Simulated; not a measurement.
Values are calculated unless marked as measured or tabulated.
Species: the tellurium ion Te26+. Configuration: [Ar] 3d7 4s1 (not the ground configuration).

Code: a radial shooting solver on a logarithmic mesh with Libxc functionals. Model: scalar-relativistic Kohn-Sham, LDA (Slater exchange, Perdew-Wang correlation), spin-polarised, spherical densities, point nucleus; open shells are filled with parallel spins first (spin-orbit coupling, left out, can overturn this in heavy ions).

Energy parts (eV):
| part | energy |
|---|---|
| total | -174153.207 |
| kinetic | 182915.398 |
| electron-nucleus | -394949.730 |
| Hartree | 41575.939 |
| exchange-correlation | -3694.813 |

Orbitals (lengths in bohr, moments of r in powers of bohr; r(max) is where P^2 peaks):
orbital	occ.	eigenvalue (eV)	r(max)	<1/r>
1s up	1	-32595.91	0.01795	55.52
1s down	1	-32594.95	0.01795	55.52
2s up	1	-5832.191	0.1013	12.74
2s down	1	-5823.267	0.1013	12.75
2p up	3	-5342.883	0.08113	12.21
2p down	3	-5335.797	0.08108	12.22
3s up	1	-1849.674	0.2865	4.745
3s down	1	-1839.511	0.2868	4.734
3p up	3	-1691.227	0.2785	4.542
3p down	3	-1680.879	0.2788	4.531
3d up	5	-1464.796	0.2272	4.329
3d down	2	-1452.763	0.2276	4.321
4s up	1	-871.1374	0.6187	2.296
4s down	0	-862.2081	0.6188	2.294
4p up	0	-810.8936	0.6294	2.201
4p down	0	-802.0258	0.6297	2.198
5s up	0	-506.0676	1.097	1.366
5s down	0	-502.1437	1.103	1.354

The highest occupied level is 4s up at -871.14 eV. Summed over all electrons, <r^2> = 2.056 bohr^2, which gives a Langevin (diamagnetic) susceptibility term of -1.63 x 10^-6 cm^3/mol.

The run behind this needed 0.21 s (wall time) on one thread (processor not recorded).
